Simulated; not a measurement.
`O[SiH2][CH2][GaH2]` + `BO` → `B[O][GaH2]` + `C[SiH2]O` at 600 K and 1 bar (ligand exchange at a Ga–C bond).

Isolated molecules relaxed with PBE0-D4/def2-TZVP; ΔE leaves out vibrations. CCSD(T)/CBS is the MP2 limit (def2-TZVPP, def2-QZVPP) plus CCSD(T) − MP2 in def2-TZVPP, frozen cores. This one scheme is used for every species. For Ga outer-core shells are correlated without core-valence functions, which leaves a few kJ/mol of doubt a bond. Scalar relativity is left out up to krypton. One conformer a species, not always the lowest. Close contacts that the SMILES don't draw, and that count in the energies: Ga···O 2.24 Å in `O[SiH2][CH2][GaH2]`.

| species | CCSD(T)/CBS energy (Eh) | H − E (kJ/mol) | S (J/(mol·K)) |
| --- | --- | --- | --- |
| `O[SiH2][CH2][GaH2]` | -2330.50549 | 254.3 | 450.8 |
| `BO` | -101.80414 | 119.7 | 267.1 |
| `B[O][GaH2]` | -2026.35181 | 145.6 | 379.8 |
| `C[SiH2]O` | -405.96945 | 226.2 | 370.0 |

H − E and S are ideal-gas, rigid-rotor, harmonic terms from PBE0-D4/def2-TZVP, for one conformer and one mirror image of each species. 1 Eh = 2625.50 kJ/mol, R = 8.31446 J/(mol·K).

Q: By hand: ΔE, ΔH, ΔS and ΔG.

A: ΔE = (-2026.35181) + (-405.96945) − (-2330.50549) − (-101.80414) = -0.01163 Eh = -30.5 kJ/mol. Δ(H − E) = 145.6 + 226.2 − 254.3 − 119.7 = -2.2, so ΔH = -32.7 kJ/mol. ΔS = 379.8 + 370.0 − 450.8 − 267.1 = 31.9 J/(mol·K). ΔG = -32.7 − 600 × (31.9)/1000 = -51.8 kJ/mol.

Q: By hand: the equilibrium constant, and the temperature at which ΔG would vanish if ΔH and ΔS stayed fixed.

A: log₁₀ K = −ΔG/(RT ln 10) = 4.5. ΔH and −TΔS have one sign here, so there is no such temperature.

TΔS isn't small against ΔH here. A doubt of 5 kJ/mol in ΔE shifts log₁₀ K by 0.4 here. Other conformers and mirror images would add mixing entropy, several J/(mol·K) or more a flexible species. Modes under 60 cm⁻¹, often nearly free rotors, make the harmonic entropy too high. These are equilibria of isolated gas molecules and say nothing of rates. Largest T1 diagnostic: 0.016 (customary marks: 0.02 for closed shells, 0.045 for open ones).

Wall-clock times of runs on species here (5 to 11 atoms): PBE0-D4/def2-TZVPP single point (4 runs), 0.65 to 5.5 s each on 2 threads; PBE0-D4/def2-TZVP relaxation (4 runs), 3.9 to 61 s each on 2 threads, plus one NVIDIA H100 GPU for one of the runs; CCSD(T)/def2-QZVPP single point (2 runs), 12 to 37 s each on 2 threads, plus one NVIDIA H100 GPU for one of the runs; PBE0-D4/def2-TZVP vibrational analysis (4 runs), 13 s to 2.1 min each on 2 threads, plus one NVIDIA H100 GPU for one of the runs. They ran on AMD EPYC 7R13 or Arm Neoverse N1 (where recorded). Some hosts and some GPUs were shared, so the times are rough. The program was a development build.
